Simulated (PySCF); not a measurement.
PySCF input file for HOSi, SMILES [Si]=[OH+] (connectivity only; charge and spin as stated), charge +1, multiplicity 1, r2SCAN/def2-TZVPD. The structure is a stationary point at B3LYP-D3(BJ)/def2-TZVPD. The isomer is the one that the SMILES or the coordinates give; other isomers of the formula were not compared.

```python
import numpy as np
from pyscf import gto, scf, dft, lo
from pyscf.data import radii
from pyscf.prop.polarizability import rks as pol

mol = gto.M(
    atom='''
    O     0.00000000    0.00000000    0.89731053
    Si    0.00000000    0.00000000   -0.64593150
    H     0.00000000    0.00000000    1.86455680
    ''',
    basis='def2-TZVPD',
    charge=1,
    spin=0,
    symmetry=True,
    symmetry_subgroup='C2v',
    max_memory=1600,
    verbose=4,
)
mf = dft.RKS(mol, xc='r2scan').density_fit(auxbasis='def2-universal-jkfit')
mf.grids.level = 4
mf.conv_tol = 1e-10
mf.max_cycle = 100
mf.kernel()
mf.analyze()

# [left out here: the lines that compute and print the populations, bond orders and multipoles]
```

Output:

```
PySCF version 2.14.0

[INPUT] verbose = 4
[INPUT] num. atoms = 3
[INPUT] num. electrons = 22
[INPUT] charge = 1
[INPUT] spin (= nelec alpha-beta = 2S) = 0
[INPUT] symmetry True subgroup C2v
[INPUT] Mole.unit = angstrom
[INPUT] Symbol           X                Y                Z      unit          X                Y                Z       unit  Magmom
[INPUT]  1 O      0.000000000000   0.000000000000   0.897310530000 AA    0.000000000000   0.000000000000   1.695671150388 Bohr   0.0
[INPUT]  2 Si     0.000000000000   0.000000000000  -0.645931500000 AA    0.000000000000   0.000000000000  -1.220633630229 Bohr   0.0
[INPUT]  3 H      0.000000000000   0.000000000000   1.864556800000 AA    0.000000000000   0.000000000000   3.523501695695 Bohr   0.0

nuclear repulsion = 45.7325503608803
point group symmetry = Coov, use subgroup C2v
symmetry origin: [0.00000000e+00 0.00000000e+00 3.28648009e-09]
symmetry axis x: [1. 0. 0.]
symmetry axis y: [0. 1. 0.]
symmetry axis z: [0. 0. 1.]
num. orbitals of irrep A1 = 42
num. orbitals of irrep A2 = 8
num. orbitals of irrep B1 = 21
num. orbitals of irrep B2 = 21
number of shells = 34
number of NR pGTOs = 135
number of NR cGTOs = 92
basis = def2-TZVPD
ecp = {}


[settings echo left out]
init E= -365.396921771152
HOMO (A1) = -0.321187865973727  LUMO (B2) = -0.108773163025832  gap/eV = 5.78010
cycle= 1 E= -364.90000997972  delta_E= 0.497  |g|= 0.768  |ddm|= 1.31
HOMO (B1) = -0.486479944526724  LUMO (B2) = -0.331517199154155  gap/eV = 4.21675
cycle= 2 E= -363.588932444614  delta_E= 1.31  |g|= 2.46  |ddm|= 1.53
HOMO (A1) = -0.574537320810634  LUMO (B2) = -0.347949142792171  gap/eV = 6.16578
cycle= 3 E= -365.003532348404  delta_E= -1.41  |g|= 0.129  |ddm|= 1.21
HOMO (A1) = -0.585694721510841  LUMO (B2) = -0.351768555667593  gap/eV = 6.36546
cycle= 4 E= -365.008550943695  delta_E= -0.00502  |g|= 0.0576  |ddm|= 0.202
HOMO (A1) = -0.579533336604051  LUMO (B1) = -0.346892338966374  gap/eV = 6.33048
cycle= 5 E= -365.009346106407  delta_E= -0.000795  |g|= 0.0117  |ddm|= 0.0452
HOMO (A1) = -0.579539373094441  LUMO (B1) = -0.347134826288602  gap/eV = 6.32405
cycle= 6 E= -365.009374963773  delta_E= -2.89e-05  |g|= 0.002  |ddm|= 0.0101
HOMO (A1) = -0.579279279813029  LUMO (B1) = -0.346835414774466  gap/eV = 6.32512
cycle= 7 E= -365.009375701443  delta_E= -7.38e-07  |g|= 0.000183  |ddm|= 0.003
HOMO (A1) = -0.579255596667565  LUMO (B2) = -0.34680144187457  gap/eV = 6.32540
cycle= 8 E= -365.009375705751  delta_E= -4.31e-09  |g|= 3.95e-05  |ddm|= 0.000462
HOMO (A1) = -0.579245245967982  LUMO (B2) = -0.346793208966779  gap/eV = 6.32534
cycle= 9 E= -365.009375706089  delta_E= -3.38e-10  |g|= 6.4e-06  |ddm|= 0.000184
HOMO (A1) = -0.579247398888  LUMO (B2) = -0.346794778619403  gap/eV = 6.32536
cycle= 10 E= -365.0093757061  delta_E= -1.1e-11  |g|= 5.85e-07  |ddm|= 3.67e-05
HOMO (A1) = -0.579247160882616  LUMO (B1) = -0.346794556880464  gap/eV = 6.32536
Extra cycle  E= -365.0093757061  delta_E= -3.41e-13  |g|= 2.89e-07  |ddm|= 6.54e-06
converged SCF energy = -365.0093757061
**** SCF Summaries ****
Total Energy =                        -365.009375706100229
Nuclear Repulsion Energy =              45.732550360880346
One-electron Energy =                 -589.501660796300143
Two-electron Energy =                  178.759734729319547
Two-electron Coulomb Energy =          208.291373988737490
DFT Exchange-Correlation Energy =      -29.531639259417936
HOMO-LUMO gap [eV] =                     6.325357538856747
Wave-function symmetry = A1
occupancy for each irrep:     A1   A2   B1   B2
                               7    0    2    2
**** MO energy ****
MO #1 (A1 #1), energy= -66.17054520232 occ= 2
MO #2 (A1 #2), energy= -19.2614610452996 occ= 2
MO #3 (A1 #3), energy= -5.53898319003698 occ= 2
MO #4 (B1 #1), energy= -3.88247673348369 occ= 2
MO #5 (B2 #1), energy= -3.88247673348369 occ= 2
MO #6 (A1 #4), energy= -3.87646343432124 occ= 2
MO #7 (A1 #5), energy= -1.26483403824368 occ= 2
MO #8 (A1 #6), energy= -0.854887987703812 occ= 2
MO #9 (B1 #2), energy= -0.619355488286737 occ= 2
MO #10 (B2 #2), energy= -0.619355488286733 occ= 2
MO #11 (A1 #7), energy= -0.579247160882616 occ= 2
MO #12 (B1 #3), energy= -0.346794556880464 occ= 0
MO #13 (B2 #3), energy= -0.346794556880463 occ= 0
MO #14 (A1 #8), energy= -0.222347312614801 occ= 0
MO #15 (A1 #9), energy= -0.128755192984812 occ= 0
MO #16 (A1 #10), energy= -0.0958413504277371 occ= 0
MO #17 (A2 #1), energy= -0.0725932157454095 occ= 0
MO #18 (A1 #11), energy= -0.0725930194794079 occ= 0
MO #19 (B1 #4), energy= -0.0665107349499676 occ= 0
MO #20 (B2 #4), energy= -0.0665107349499712 occ= 0
MO #21 (A1 #12), energy= -0.00638900002746533 occ= 0
MO #22 (B1 #5), energy= 0.000177352835089906 occ= 0
MO #23 (B2 #5), energy= 0.000177352835087241 occ= 0
MO #24 (A1 #13), energy= 0.0306322277887458 occ= 0
MO #25 (B1 #6), energy= 0.0718215497223147 occ= 0
MO #26 (B2 #6), energy= 0.0718215497223094 occ= 0
MO #27 (A1 #14), energy= 0.0718670264401015 occ= 0
MO #28 (A1 #15), energy= 0.127534870592209 occ= 0
MO #29 (A2 #2), energy= 0.130033535976504 occ= 0
MO #30 (A1 #16), energy= 0.130034464503589 occ= 0
MO #31 (B1 #7), energy= 0.161744468752979 occ= 0
MO #32 (B2 #7), energy= 0.16174446875296 occ= 0
MO #33 (B1 #8), energy= 0.187544761829598 occ= 0
MO #34 (B2 #8), energy= 0.187544761829594 occ= 0
MO #35 (A2 #3), energy= 0.222008347503141 occ= 0
MO #36 (A1 #17), energy= 0.222008589412693 occ= 0
MO #37 (A1 #18), energy= 0.228210918244526 occ= 0
MO #38 (A1 #19), energy= 0.282933087241574 occ= 0
MO #39 (A1 #20), energy= 0.366297152263535 occ= 0
MO #40 (A1 #21), energy= 0.411049427243277 occ= 0
MO #41 (B1 #9), energy= 0.449098164572438 occ= 0
MO #42 (B2 #9), energy= 0.449098164572437 occ= 0
MO #43 (B1 #10), energy= 0.524029474193049 occ= 0
MO #44 (B2 #10), energy= 0.524029474193088 occ= 0
MO #45 (A1 #22), energy= 0.676630756991059 occ= 0
MO #46 (B1 #11), energy= 0.775631638163477 occ= 0
MO #47 (B2 #11), energy= 0.775631638163482 occ= 0
MO #48 (A1 #23), energy= 0.797296523819309 occ= 0
MO #49 (B1 #12), energy= 0.811456458623113 occ= 0
MO #50 (B2 #12), energy= 0.811456458623111 occ= 0
MO #51 (A2 #4), energy= 0.818288697746308 occ= 0
MO #52 (A1 #24), energy= 0.818290026901601 occ= 0
MO #53 (A1 #25), energy= 0.880331370545243 occ= 0
MO #54 (A2 #5), energy= 0.880332381099158 occ= 0
MO #55 (A1 #26), energy= 0.890923812334518 occ= 0
MO #56 (A1 #27), energy= 0.973263810704502 occ= 0
MO #57 (B1 #13), energy= 0.986423179934529 occ= 0
MO #58 (B2 #13), energy= 0.986423179934532 occ= 0
MO #59 (A1 #28), energy= 1.2101729929707 occ= 0
MO #60 (B1 #14), energy= 1.35723126866798 occ= 0
MO #61 (B2 #14), energy= 1.35723126866802 occ= 0
MO #62 (A2 #6), energy= 1.46871884146574 occ= 0
MO #63 (A1 #29), energy= 1.46871941778413 occ= 0
MO #64 (A1 #30), energy= 1.5183843625766 occ= 0
MO #65 (B1 #15), energy= 1.52080800564068 occ= 0
MO #66 (B2 #15), energy= 1.52080800564068 occ= 0
MO #67 (A1 #31), energy= 1.93558924873402 occ= 0
MO #68 (B1 #16), energy= 2.30053677175661 occ= 0
MO #69 (B2 #16), energy= 2.30053677175662 occ= 0
MO #70 (B1 #17), energy= 2.56862861923187 occ= 0
MO #71 (B2 #17), energy= 2.56862861923189 occ= 0
MO #72 (A1 #32), energy= 2.65509785088217 occ= 0
MO #73 (A1 #33), energy= 2.99598480948462 occ= 0
MO #74 (A1 #34), energy= 3.45808331176149 occ= 0
MO #75 (A1 #35), energy= 3.92499984457232 occ= 0
MO #76 (B1 #18), energy= 4.91509685921378 occ= 0
MO #77 (B2 #18), energy= 4.91509685921378 occ= 0
MO #78 (A2 #7), energy= 4.9343192955883 occ= 0
MO #79 (A1 #36), energy= 4.93431995167617 occ= 0
MO #80 (B1 #19), energy= 5.25133391507 occ= 0
MO #81 (B2 #19), energy= 5.25133391507 occ= 0
MO #82 (B1 #20), energy= 5.94505300023627 occ= 0
MO #83 (B2 #20), energy= 5.94505300023627 occ= 0
MO #84 (A2 #8), energy= 6.1515379449409 occ= 0
MO #85 (A1 #37), energy= 6.15154184750222 occ= 0
MO #86 (A1 #38), energy= 6.18773464761922 occ= 0
MO #87 (A1 #39), energy= 6.42161437981865 occ= 0
MO #88 (B1 #21), energy= 6.44883571361862 occ= 0
MO #89 (B2 #21), energy= 6.44883571361862 occ= 0
MO #90 (A1 #40), energy= 7.11393626286496 occ= 0
MO #91 (A1 #41), energy= 10.6546520493843 occ= 0
MO #92 (A1 #42), energy= 43.748600666632 occ= 0
 ** Mulliken pop on meta-lowdin orthogonal AOs  **
 ** Mulliken pop  **
pop of  0 O 1s            1.99995
pop of  0 O 2s            1.55351
pop of  0 O 3s            0.00124
pop of  0 O 4s            0.00163
pop of  0 O 5s            0.00047
pop of  0 O 6s            0.00003
pop of  0 O 2px           1.75673
pop of  0 O 2py           1.75673
pop of  0 O 2pz           1.48609
pop of  0 O 3px           0.00004
pop of  0 O 3py           0.00004
pop of  0 O 3pz           0.00320
pop of  0 O 4px           0.00234
pop of  0 O 4py           0.00234
pop of  0 O 4pz           0.00232
pop of  0 O 5px           0.00088
pop of  0 O 5py           0.00088
pop of  0 O 5pz           0.00128
pop of  0 O 3dxy          0.00000
pop of  0 O 3dyz          0.00114
pop of  0 O 3dz^2         0.00455
pop of  0 O 3dxz          0.00114
pop of  0 O 3dx2-y2       0.00000
pop of  0 O 4dxy          0.00000
pop of  0 O 4dyz          0.00027
pop of  0 O 4dz^2         0.00063
pop of  0 O 4dxz          0.00027
pop of  0 O 4dx2-y2       0.00000
pop of  0 O 5dxy          0.00000
pop of  0 O 5dyz          0.00009
pop of  0 O 5dz^2         0.00104
pop of  0 O 5dxz          0.00009
pop of  0 O 5dx2-y2       0.00000
pop of  0 O 4f-3          0.00000
pop of  0 O 4f-2          0.00000
pop of  0 O 4f-1          0.00063
pop of  0 O 4f+0          0.00185
pop of  0 O 4f+1          0.00063
pop of  0 O 4f+2          0.00000
pop of  0 O 4f+3          0.00000
pop of  1 Si 1s           1.99998
pop of  1 Si 2s           1.99974
pop of  1 Si 3s           1.79412
pop of  1 Si 4s           0.00313
pop of  1 Si 5s           0.00149
pop of  1 Si 6s           0.00034
pop of  1 Si 2px          1.99988
pop of  1 Si 2py          1.99988
pop of  1 Si 2pz          1.99991
pop of  1 Si 3px          0.21885
pop of  1 Si 3py          0.21885
pop of  1 Si 3pz          0.56039
pop of  1 Si 4px          0.00645
pop of  1 Si 4py          0.00645
pop of  1 Si 4pz          0.00806
pop of  1 Si 5px          0.00007
pop of  1 Si 5py          0.00007
pop of  1 Si 5pz          0.00273
pop of  1 Si 6px          0.00001
pop of  1 Si 6py          0.00001
pop of  1 Si 6pz          0.00032
pop of  1 Si 3dxy         0.00000
pop of  1 Si 3dyz         0.00988
pop of  1 Si 3dz^2        0.00974
pop of  1 Si 3dxz         0.00988
pop of  1 Si 3dx2-y2      0.00000
pop of  1 Si 4dxy         0.00000
pop of  1 Si 4dyz         0.00148
pop of  1 Si 4dz^2        0.00074
pop of  1 Si 4dxz         0.00148
pop of  1 Si 4dx2-y2      0.00000
pop of  1 Si 5dxy         0.00000
pop of  1 Si 5dyz         0.00023
pop of  1 Si 5dz^2        0.00157
pop of  1 Si 5dxz         0.00023
pop of  1 Si 5dx2-y2      0.00000
pop of  1 Si 4f-3         0.00000
pop of  1 Si 4f-2         0.00000
pop of  1 Si 4f-1         0.00028
pop of  1 Si 4f+0         0.00032
pop of  1 Si 4f+1         0.00028
pop of  1 Si 4f+2         0.00000
pop of  1 Si 4f+3         0.00000
pop of  2 H 1s            0.54255
pop of  2 H 2s            0.00779
pop of  2 H 3s            0.00733
pop of  2 H 2px           0.00030
pop of  2 H 2py           0.00030
pop of  2 H 2pz           0.00094
pop of  2 H 3px           0.00045
pop of  2 H 3py           0.00045
pop of  2 H 3pz           0.00104
 [note: PySCF takes these on meta-Lowdin orbitals]
 ** Mulliken atomic charges  **
charge of    0O =     -0.58204
charge of    1Si =      1.14317
charge of    2H =      0.43886

WARN: System has nonzero charge 1; the dipole moment is origin-dependent.
Location of origin: [0. 0. 0.]

Dipole moment(X, Y, Z, Debye):  0.00000,  0.00000, -0.11173
Mulliken charges [-0.249   0.8197  0.4294] spin [0. 0. 0.]
lowdin charges [-0.2616  1.1431  0.1186] spin [0. 0. 0.]
meta_lowdin charges [-0.582   1.1432  0.4389] spin [0. 0. 0.]
IAO charges [-0.6455  1.1871  0.4584] spin [0. 0. 0.]
bond order O1-Si2: Mayer 1.652, Wiberg (Lowdin) 2.712
bond order O1-H3: Mayer 0.748, Wiberg (Lowdin) 1.157
bond order Si2-H3: Mayer 0.071, Wiberg (Lowdin) 0.184
dipole / D [ 0.      0.     -0.1117] traceless quadrupole (Buckingham) / D A [[-3.6032  0.      0.    ]
 [ 0.     -3.6032  0.    ]
 [ 0.      0.      7.2065]]
ESP charges [-0.4482  0.9379  0.5103]
Isotropic polarizability 23.1740574378
Polarizability anisotropy 5.71656325703
```

The calculation finished and met its thresholds.

Cost: roughly 21 core-seconds.
